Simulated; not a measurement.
Basis sets compared for Tb(SMe)3 (C3H9S3Tb). The state is a septet with charge 0. Geometry r2SCAN-D4/def2-SVP. The program on 4 threads of Intel Xeon 6975P-C on a shared host; times are rough, and most runs start from earlier orbitals.

Cartesian coordinates in Å:
```
Tb -0.137 -1.066 0.148
S 2.194 -1.412 1.114
C 1.916 0.358 1.506
H 0.968 0.803 1.094
H 2.711 0.983 1.072
H 1.881 0.517 2.593
S -2.050 -1.587 1.716
C -3.150 -0.856 0.439
H -2.614 -0.526 -0.481
H -3.659 0.033 0.836
H -3.902 -1.593 0.124
S -0.484 0.747 -1.628
C 1.301 0.874 -2.059
H 1.930 0.152 -1.506
H 1.664 1.888 -1.834
H 1.431 0.684 -3.134
```

In the def2 sets Tb takes a core potential; there is no spin–orbit coupling. With an open 4f shell the SCF may have ended on a state above the lowest.

```tsv
level	functions	energy (Eh)	HOMO (eV)	LUMO (eV)	wall time
PBE-D4/def2-SVP	218	-2136.9292	-5.11	-4.33	18 s
PBE0-D4/def2-SVP	218	-2136.9090	-6.52	-2.18	42 s
```

Question: Estimate the rows for PBE-D4/def2-TZVP (with forces), PBE0-D4/def2-TZVP.

Answer: 
```tsv
level	functions	energy (Eh)	HOMO (eV)	LUMO (eV)	wall time
PBE-D4/def2-TZVP (with forces)	350	-2137.5083	-5.23	-4.45	51 s
PBE0-D4/def2-TZVP	350	-2137.4741	-6.61	-2.22	5 min
```
